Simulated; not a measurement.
Species: Tm5+. Configuration: [Kr] 4d10 4f11.25 5s2 5p4.75 (fractional occupations, a model configuration).

Calculated with a radial shooting solver on a logarithmic mesh with Libxc functionals: scalar-relativistic Kohn-Sham, BP86, spin-unpolarised, spherical densities, finite nucleus; Fermi nuclear charge, rms radius 5.2256 fm.

Energy parts (eV):
total: -369023.22
kinetic: 401036.10
electron-nucleus: -902362.96
Hartree: 140043.04
exchange-correlation: -7739.40

Orbitals (lengths in bohr, moments of r in powers of bohr; r(max) is where P^2 peaks; r(90%) holds 90 % of the orbital's charge):
orbital   occ.  eigenvalue (eV)      <r^2>   r(max)  r(90%)
1s           2        -59355.39  0.0005485  0.01261  0.0363
2s           2        -10074.60   0.008515  0.07189   0.131
2p           6        -8905.097   0.006944  0.05854   0.123
3s           2        -2321.015    0.05580   0.2032   0.324
3p           6        -1966.733    0.05625   0.2002   0.329
3d          10        -1528.808    0.04687   0.1633   0.311
4s           2        -515.1291     0.2789   0.4641   0.714
4p           6        -398.4628     0.3161   0.4852   0.767
4d          10        -243.3477     0.3745   0.5002   0.853
5s           2        -117.4240      1.534    1.067    1.67
5p        4.75         -87.9518      1.999    1.198    1.92
4f       11.25         -72.8117     0.6312   0.4892    1.19

The highest occupied level is 4f at -72.812 eV. Summed over all electrons, <r^2> = 26.84 bohr^2, which gives a Langevin (diamagnetic) susceptibility term of -21.3 x 10^-6 cm^3/mol. The density falls to 0.001 e/bohr^3 at r = 2.83 bohr. The electron density at the nucleus is 1.003e+06 e/bohr^3 (large components only).

Timing: the run behind this took 0.17 s (wall time) on one thread (processor not recorded).
